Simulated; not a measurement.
Reactions of C₃H₅ClO, SMILES `COC=CCl`.

Gas-phase electronic energies from the program, PBE0-D4/def2-TZVP geometries. CCSD(T)/CBS is the MP2 limit (def2-TZVPP, def2-QZVPP) plus CCSD(T) − MP2 in def2-TZVPP, frozen cores. This one scheme is used for every species. Double bonds are as drawn, so ΔE can hold a change between cis and trans. DFT in def2-TZVPP. For Se outer-core shells are correlated without core-valence functions, which leaves a few kJ/mol of doubt a bond. Scalar relativity is left out up to krypton. One conformer a species, not always the lowest.

| reaction | CCSD(T)/CBS(def2) (kcal/mol) |
| --- | --- |
| `CO/C=C/Cl` + H₂O → `CO/C=C/O` + HCl | ? |
| `CO/C=C/Cl` + `NBO` → `CNBO` + `O/C=C\Cl` | -7.2 |
| `CO/C=C/Cl` + NH₃ → `CO/C=C/N` + HCl | -0.7 |
| `CO/C=C/Cl` + `N=C[SeH]` → `C/N=C/[SeH]` + `O/C=C\Cl` | -11.8 |
| `CO/C=C/Cl` + `CCl` → `Cl/C=C/CCl` + CH₃OH | -8.3 |

**Question.** Fill in the missing values. (Estimate.)

**Answer.** The calculation gave: `CO/C=C/Cl` + H₂O → `CO/C=C/O` + HCl: +4.7 kcal/mol.

Largest T1 diagnostic: 0.012, for `CO/C=C/O`.

Wall times of runs on species here: PBE0-D4/def2-TZVP vibrational analysis (10 runs), 0.8 s to 2.2 min each. They ran on 2 to 4 threads of various AMD EPYC and Arm Neoverse processors (where recorded). Some shared hosts; development build.
